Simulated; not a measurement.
Polarisability of the seaborgium ion Sg3+, [Rn] 5f14 6d3, at imaginary frequency. Method: scalar-relativistic Kohn-Sham, LDA (Slater exchange, VWN5 correlation), spin-unpolarised, spherical densities, finite nucleus; Fermi nuclear charge, rms radius 5.97 fm (estimated from 0.836 A^(1/3) + 0.57 fm); computed with a radial shooting solver on a logarithmic mesh with Libxc functionals. Response by self-consistent Sternheimer equations with the Hartree and adiabatic LDA kernel, the relativistic mass of each level held fixed and spin-orbit coupling left out.

| w (hartree) | alpha1(iw) (bohr^3) |
|---|---|
| 0.00266 | 10.81 |
| 0.0143 | 10.80 |
| 0.0360 | 10.76 |
| 0.0697 | 10.62 |
| 0.118 | 10.31 |
| 0.186 | 9.717 |
| 0.280 | 8.794 |
| 0.413 | 7.601 |
| 0.605 | 6.259 |
| 0.892 | 4.869 |
| 1.35 | 3.508 |
| 2.12 | 2.266 |
| 3.59 | 1.244 |
| 6.94 | 0.5165 |
| 17.5 | 0.1210 |

Static values: alpha1 = 10.81 bohr^3 (1.601 angstrom^3; uncoupled 17.16). C6 = 73.05, triple-dipole C9 = 507.7 atomic units. One-pole (London) frequency 4 C6 / (3 alpha1^2) = 0.834 hartree, against 1.084 for minus the highest occupied eigenvalue.

Cost: the calculation behind this needed 1.2 s of wall time on one thread (processor not recorded).
